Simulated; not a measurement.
Computed with an electronic-structure code on PBE0-D4/def2-TZVP structures; ΔE is electronic, products minus reactants. CCSD(T)/CBS is the MP2 limit (def2-TZVPP, def2-QZVPP) plus CCSD(T) − MP2 in def2-TZVPP, frozen cores. This one scheme is used for every species. Functionals use def2-TZVPP. One conformer a species, not always the lowest.

`FC[SiH2]F` + `NBO` → `NBOC[SiH2]F` + H–F  (substitution at a C–F bond)

Task: Is it downhill or uphill in electronic energy at CCSD(T)/CBS, and by how much? (An estimate is asked.)

Result: the program gave: Downhill: ΔE = -9.3 kJ/mol.

Task: What do these levels give: r2SCAN-D4, r2SCAN, MP2/def2-TZVPP, HF/def2-QZVPP, MP2/def2-QZVPP, CCSD/CBS(def2)? (An estimate is asked.)

Result: The calculation gave: r2SCAN-D4 2.6, r2SCAN 4.5, MP2/def2-TZVPP -12.1, HF/def2-QZVPP 10.9, MP2/def2-QZVPP -13.3, CCSD/CBS(def2) -6.8 kJ/mol.

Largest T1 diagnostic among the species: 0.012.

In def2-TZVPP, CCSD(T) changes the Hartree–Fock value by −18.4 kJ/mol (the triples alone add −2.5 kJ/mol) and MP2 changes it by −23.2 kJ/mol. The D4 term adds −9.1 kJ/mol with B3LYP and −5.2 kJ/mol with PBE0; it sums over pairs of atoms, weighted by their polarisabilities, and B3LYP, whose exchange is more repulsive, gets the larger term.

B3LYP here is the variant with VWN-RPA as its local correlation; programs differ in this.

Wall times of runs on species here (2 to 13 atoms): PBE0-D4/def2-TZVPP single point (4 runs), 0.15 to 3.2 s each on 2 threads, plus one NVIDIA H100 GPU for one of the runs; PBE0-D4/def2-TZVP vibrational analysis (3 runs), 1.2 s to 1.7 min each on 2 threads. They ran on AMD EPYC 7R13 or Arm Neoverse V1 (where recorded). Some hosts and some GPUs were shared, and the program was a development build.
